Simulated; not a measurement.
The same redistribution along the group B, Al, Ga.

Program: an electronic-structure code. Geometries: PBE0-D4/def2-TZVP. ΔE: electronic, gas phase. CBS: MP2 limit from def2 TZ/QZ plus the TZ coupled-cluster correction, frozen cores. DFT in def2-TZVPP. For Ga outer-core shells are correlated without core-valence functions, which leaves a few kJ/mol of doubt a bond. Scalar relativity is left out up to krypton. Each species was taken in one conformer, which may not be the lowest.

```tsv
reaction	PBE0-D4 (eV)	MP2/CBS(def2) (eV)	B2PLYP (eV)
`COBS` + `CN(C)[SiH3]` → `BOC` + `CN(C)[SiH2]S`	0.02	-0.03	0.03
`C[O][AlH][SH]` + `CN(C)[SiH3]` → `C[O][AlH2]` + `CN(C)[SiH2]S`	0.46	0.46	0.49
`C[O][GaH][SH]` + `CN(C)[SiH3]` → `C[O][GaH2]` + `CN(C)[SiH2]S`	0.22	0.24	0.26
```

Task: Give the CCSD(T)/CBS values in the same order. (Estimate.)

Result: the program gave: -0.01, 0.47, 0.25 eV.

Largest T1 diagnostic: 0.015, for `C[O][GaH2]`.

Wall-clock times of runs on species here: PBE0-D4/def2-TZVP vibrational analysis (7 runs), 27 s to 2.7 min each. They ran on 2 to 4 threads of various Arm Neoverse and Intel Xeon processors (where recorded). Some shared hosts; development build.
